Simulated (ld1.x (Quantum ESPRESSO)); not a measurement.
# Building the TM potential for Fm (Z = 100) (PBEsol, scalar-relativistic).

ld1.x (Quantum ESPRESSO) 7.5 input, shortened:

```
&input
   title='Fm', zed=100., rel=1, dft='PBESOL', iswitch=3,
   config='[Rn] 5f11 6d1.5 7s1.5 7p0'
 /
 &inputp
   pseudotype=2, tm=.true., lloc=-1, rcloc=2.85,
   nlcc=.true., new_core_ps=.true.
 /
3
7S  1  0   1.50   0.00  3.05  3.05  0.0
7P  2  1   0.00   0.00  3.65  3.65  0.0
6D  3  2   1.50   0.00  2.50  2.50  0.0
 &test
   configts(1)='6d1.5 7s1.5 7p0'
 /
```

All-electron outer shells of the reference configuration (PBEsol, scalar-relativistic, ld1.x):

| shell | level (eV) | outermost node (bohr) | outermost maximum (bohr) |
| --- | --- | --- | --- |
| 6p | -27.95 | 0.76 | 1.38 |
| 5f | -9.43 | 0.37 | 0.82 |
| 7s | -4.82 | 1.48 | 3.06 |
| 6d | -1.50 | 0.90 | 2.19 |
| 7p | -1.07 | 1.94 | 4.69 |

What the tests gave:

* Cutoffs needed: 12 Ry and 15 Ry (the cutoffs (Ry, on a coarse ladder) from which the occupation-weighted sum of valence levels, in a spherical-Bessel basis at the reference potential, stays within 10 and 1 mRy of its value at 400 Ry)
* Ghost test: ghost state, extra bound levels that the all-electron valence spectrum of the same l lacks: s at -5.3 eV; a true bound ghost makes a file unfit for plane-wave use (spherical-Bessel basis up to 400 Ry, 20 bohr box)
* Configuration tests: 4 of 7 tests not solved or not reliable; not counted: 6d1 7s2 7p0 (solver errors, printed error -28.8 eV); 6d0 7s2 7p1 (solver errors, printed error -24.7 eV); 6d1 7s1 7p0 (solver errors, printed error -3.2 eV); 1 more

Generation and tests took about 2.7 s on one core of a shared server CPU.
